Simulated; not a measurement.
`C[CH2][Al]([OH])[F]` and `C[NH][Al]([OH])[F]` differ in one atom or group.

PBE0-D4/def2-TZVP geometries, multiplicity 1. Each molecule was computed in one conformer, which needn't be the lowest.

```json
{"property": "HOMO–LUMO gap (PBE/def2-TZVPP) / eV", "`C[CH2][Al]([OH])[F]`": "5.76"}
{"property": "HOMO energy (B3LYP/def2-TZVPP) / eV", "`C[CH2][Al]([OH])[F]`": "-7.95"}
{"property": "HOMO energy (PBE0/def2-TZVPP) / eV", "`C[CH2][Al]([OH])[F]`": "-8.15"}
{"property": "HOMO energy (ωB97M-V/def2-TZVPP) / eV", "`C[CH2][Al]([OH])[F]`": "-10.41"}
{"property": "LUMO energy (PBE0/def2-TZVPP) / eV", "`C[CH2][Al]([OH])[F]`": "-0.26"}
{"property": "LUMO energy (B3LYP/def2-TZVPP) / eV", "`C[CH2][Al]([OH])[F]`": "-0.59"}
```

Problem. What does the change do to each property? (An estimate is asked.)

Solution. The program gave:
```tsv
property	`C[NH][Al]([OH])[F]`	shift
HOMO–LUMO gap (PBE/def2-TZVPP) / eV	4.35	-1.41
HOMO energy (B3LYP/def2-TZVPP) / eV	-6.67	1.28
HOMO energy (PBE0/def2-TZVPP) / eV	-6.90	1.25
HOMO energy (ωB97M-V/def2-TZVPP) / eV	-9.24	1.17
LUMO energy (PBE0/def2-TZVPP) / eV	-0.32	-0.06
LUMO energy (B3LYP/def2-TZVPP) / eV	-0.66	-0.07
```

With PBE0 the HOMO rises by 1.25 eV and the LUMO falls by 0.06 eV, so the gap narrows by about 1.31 eV. PBE moves the HOMO by 1.32 eV and ωB97M-V by 1.17 eV.

B3LYP here is the variant with VWN-RPA as its local correlation; programs differ in this.

Positive LUMOs are unbound, so they and the gaps depend on the basis.

Wall-clock times of runs on species here (10 to 11 atoms): PBE0-D4/def2-TZVPP single point (2 runs), 2 to 3.4 s each; B97M-V/def2-TZVPP single point, 7 s; wB97M-V/def2-TZVPP single point (2 runs), 8.5 to 11 s each; PBE0-D4/def2-TZVP relaxation (2 runs), 31 to 32 s each; PBE0-D4/def2-TZVP vibrational analysis, 1.8 min. They ran on 4 threads of Arm Neoverse V2 or Intel Xeon Platinum 8259CL. The hosts were shared, and the program was a development build.
